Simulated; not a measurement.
Kinetic energies: the exact non-interacting value of the Kohn-Sham orbitals and orbital-free approximations, as 100 (|E| - |E exact|)/|E exact|, negative where the magnitude is too small. Species: Ra [Rn] 7s2; Fr [Rn] 7s1. All-electron calculation, non-relativistic Kohn-Sham, r2SCAN, spin-polarised, spherical densities, point nucleus; meta-GGA in the generalised Kohn-Sham scheme. Program: a radial shooting solver on a logarithmic mesh with Libxc functionals. Every spin shell is full or empty, so the densities are truly spherical. Functionals are evaluated on that one density, not self-consistently.

| functional | Ra | Fr |
|---|---|---|
| exact (hartree) | 23093.9 | 22475.5 |
| Thomas-Fermi | -4.46 | -4.47 |
| von Weizsacker | -65.71 | -65.58 |
| TF + vW | +29.84 | +29.95 |
| TF + vW/9 | -0.65 | -0.65 |
| TF + vW/5 | +2.40 | +2.41 |
| LC94 | +0.05 | +0.05 |
| APBEK | +0.07 | +0.07 |
| revAPBEK | +0.20 | +0.20 |
| Perdew 92 | -0.64 | -0.64 |
| Thakkar | -0.78 | -0.78 |
| Pearson | -0.79 | -0.79 |
| LKT | +15.38 | +15.44 |
| PG1 | +11.98 | +12.03 |
| DePristo-Kress | -0.18 | -0.18 |
| Ernzerhof | -0.45 | -0.45 |

Run times: of two timed runs behind this, the shorter took 0.76 s of wall time and the longer 0.87 s, on one thread (processor not recorded).
